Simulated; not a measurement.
Reactions of C4H6O2, SMILES `CC(=O)CC=O`.

Calculated with an electronic-structure code (gas phase, PBE0-D4/def2-TZVP geometries, no zero-point term in ΔE). CCSD(T)/CBS adds triple-zeta CCSD(T) − MP2 to the extrapolated MP2 energy (def2 sets, frozen cores). This one scheme is used for every species. DFT in def2-TZVPP. For Ge outer-core shells are correlated without core-valence functions, which leaves a few kJ/mol of doubt a bond. Scalar relativity is left out up to krypton. Each species was taken in one conformer, which may not be the lowest.

```tsv
reaction	CCSD(T)/CBS(def2) (kcal/mol)
`CC(=O)CC=O` + `OB(F)F` → `CC(=O)OB(F)F` + acetaldehyde	-1.9
`CC(=O)CC=O` + `S=CS` → `O=CSC=S` + acetone	?
`CC(=O)CC=O` → methacrylic acid	-12.5
`CC(=O)CC=O` + `C[S][GeH2][Cl]` → `C[S][GeH]([CH3])[Cl]` + `O=CCC=O`	-0.4
`CC(=O)CC=O` → `O=CCC1CO1`	27.7
`CC(=O)CC=O` + `CCBS` → `CCBSC` + `O=CCC=O`	?
`CC(=O)CC=O` → `C=C=C(O)CO`	36.2
`CC(=O)CC=O` → `C=CCOC=O`	6.0
`CC(=O)CC=O` + H₂ → `O=CCC=O` + CH₄	?
`CC(=O)CC=O` + trifluoromethane → `O=CCC(=O)C(F)(F)F` + CH₄	5.2
```

(1) Fill in the missing values. (An estimate is asked.)

Largest T1 diagnostic: 0.019, for `O=CSC=S`.

## Answers

(1) The program gave: `CC(=O)CC=O` + `S=CS` → `O=CSC=S` + acetone: -3.8 kcal/mol; `CC(=O)CC=O` + `CCBS` → `CCBSC` + `O=CCC=O`: +10.1 kcal/mol; `CC(=O)CC=O` + H₂ → `O=CCC=O` + CH₄: -7.9 kcal/mol.

Wall times of runs on species here: PBE0-D4/def2-TZVP vibrational analysis (18 runs), 0.15 s to 5.7 min each. They ran on 2 to 4 threads of various AMD EPYC, Arm Neoverse and Intel Xeon processors (where recorded), plus one NVIDIA H100 GPU for 2 of the runs. Some shared hosts and GPUs; development build.
